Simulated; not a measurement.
The numbers below are computed, except where a source is named.
The chlorine ion Cl2+, 15 electrons, occupied as [Ne] 3s1.75 3p3.25 (fractional occupations, a model configuration). Code: a radial shooting solver on a logarithmic mesh with Libxc functionals. Model: scalar-relativistic Kohn-Sham, BLYP, spin-polarised, spherical densities, point nucleus; open shells are filled with parallel spins first.

Local quantities along the radius. ELF = 1/(1 + alpha^2) is the electron localisation function; alpha = (tau - tau_W)/tau_unif compares the Pauli kinetic energy density with that of the uniform gas (summed over spins). tau is taken from the large components.

| r (bohr) | ELF | alpha |
|---|---|---|
| 0.003336 | 1.000 | 0.01108 |
| 0.003761 | 1.000 | 0.01122 |
| 0.00424 | 1.000 | 0.01140 |
| 0.004781 | 1.000 | 0.01162 |
| 0.00539 | 1.000 | 0.01190 |
| 0.006078 | 1.000 | 0.01223 |
| 0.006853 | 1.000 | 0.01263 |
| 0.007726 | 1.000 | 0.01311 |
| 0.008711 | 1.000 | 0.01369 |
| 0.009822 | 1.000 | 0.01439 |
| 0.01099 | 1.000 | 0.01516 |
| 0.01239 | 1.000 | 0.01616 |
| 0.01397 | 1.000 | 0.01738 |
| 0.01575 | 1.000 | 0.01887 |
| 0.01775 | 1.000 | 0.02071 |
| 0.02002 | 0.999 | 0.02302 |
| 0.02257 | 0.999 | 0.02594 |
| 0.02545 | 0.999 | 0.02969 |
| 0.02869 | 0.999 | 0.03459 |
| 0.03235 | 0.998 | 0.04109 |
| 0.03648 | 0.998 | 0.04990 |
| 0.04113 | 0.996 | 0.06209 |
| 0.04637 | 0.994 | 0.07936 |
| 0.05228 | 0.989 | 0.1045 |
| 0.05895 | 0.980 | 0.1418 |
| 0.06646 | 0.962 | 0.1988 |
| 0.07494 | 0.924 | 0.2871 |
| 0.08449 | 0.847 | 0.4250 |
| 0.09526 | 0.712 | 0.6364 |
| 0.1074 | 0.531 | 0.9406 |
| 0.1211 | 0.365 | 1.319 |
| 0.1355 | 0.269 | 1.649 |
| 0.1527 | 0.234 | 1.809 |
| 0.1722 | 0.263 | 1.672 |
| 0.1942 | 0.358 | 1.340 |
| 0.2189 | 0.503 | 0.9933 |
| 0.2468 | 0.652 | 0.7312 |
| 0.2783 | 0.760 | 0.5622 |
| 0.3138 | 0.823 | 0.4630 |
| 0.3538 | 0.854 | 0.4127 |
| 0.3989 | 0.861 | 0.4016 |
| 0.4497 | 0.841 | 0.4344 |
| 0.5071 | 0.774 | 0.5406 |
| 0.5717 | 0.608 | 0.8034 |
| 0.6446 | 0.342 | 1.387 |
| 0.7268 | 0.157 | 2.320 |
| 0.8195 | 0.113 | 2.795 |
| 0.9239 | 0.186 | 2.090 |
| 1.042 | 0.429 | 1.153 |
| 1.175 | 0.711 | 0.6368 |
| 1.324 | 0.843 | 0.4309 |
| 1.493 | 0.881 | 0.3673 |
| 1.67 | 0.880 | 0.3694 |
| 1.883 | 0.852 | 0.4166 |
| 2.123 | 0.790 | 0.5154 |
| 2.394 | 0.676 | 0.6931 |
| 2.699 | 0.494 | 1.012 |
| 3.043 | 0.278 | 1.611 |
| 3.431 | 0.112 | 2.812 |
| 3.869 | 0.033 | 5.436 |
| 4.362 | 0.007 | 11.79 |
| 4.918 | 0.001 | 29.04 |
| 5.545 | 0.000 | 82.32 |

On this mesh the ELF has minima near r = 0.15, 0.82 bohr, which separate the shells, and maxima near 0.40 (0.86), 1.5 (0.88).

The run behind this needed 0.1 s of wall time on one thread of Arm Neoverse V2. The host was shared with other jobs.
